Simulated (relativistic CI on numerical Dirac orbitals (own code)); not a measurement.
What each ingredient does to the levels of Lv¹⁰⁴⁺

Base calculation: Dirac-Coulomb-Breit CI, KLI orbitals optimised for each configuration, model QED (radiative potential, 1s self-energy scaled to tabulated hydrogen-like ionisation energies up to Z = 110 and extrapolated), unscaled Slater integrals.

CI space (outside the closed core [Ne]): 3s2, 3s 3p, 3p2, 3s 3d, 3d2, 3p 3d, 3p 4s, 3s 4s, 3d 4s, 3s 4p, 3s 4d, 3s 4f, 3s 5s, 3s 5p, 4s2, 3s 5d, 3s 5f, 3s 5g, 3s 6s, 3s 6p, 3s 6d. Levels of other configurations are missing.

The lowest level and the first level of each name with at least 55 % of one term (blank where a level has no safe partner in the second run):

| Level | Base (eV) | Shift (eV) |
| --- | --- | --- |
| 3s2 1S_0 | 0.00 | 0.00 |
| 3s 3p 3P°_0 | 265.69 | +0.31 |
| 3s 3p 3P°_1 | 296.47 | +0.92 |
| 3p2 3P_0 | 639.49 | +0.09 |
| 3s 3p 3P°_2 | 4022.28 | -0.15 |
| 3s 3p 1P°_1 | 4087.35 | +2.14 |
| 3p2 3P_1 | 4362.78 | -0.24 |
| 3s 3d 3D_1 | 4397.80 |  |
| 3p 3d 3F°_2 | 4678.58 |  |
| 3s 3d 3D_3 | 5046.15 |  |
| 3s 3d 1D_2 | 5077.28 |  |
| 3p2 3P_2 | 8131.13 | -0.43 |
| 3p2 1S_0 | 8167.58 | +2.62 |
| 3p 3d 3P°_0 | 8486.25 |  |

At this charge energies of transitions that change n are usually good to better than 1 %, and those within a shell (Δn = 0) to a few per cent.

**Question.** One thing was changed in a second run, which moved the levels as shown. Which?
A. one mean potential for all configurations
B. QED terms removed
C. Breit term removed
D. only the first 3 configurations

**Answer.** D. Only the first 3 configurations. With fewer configurations the levels that remain lose their mixing partners.

LS names give the leading component of a level, which can be under half, so a name can repeat, a term be missing and a line seem to break the LS rules.

Timing: of two timed runs behind this, the shorter needed 0.1 s of wall time and the longer 2.1 s, on one thread (processor not recorded).
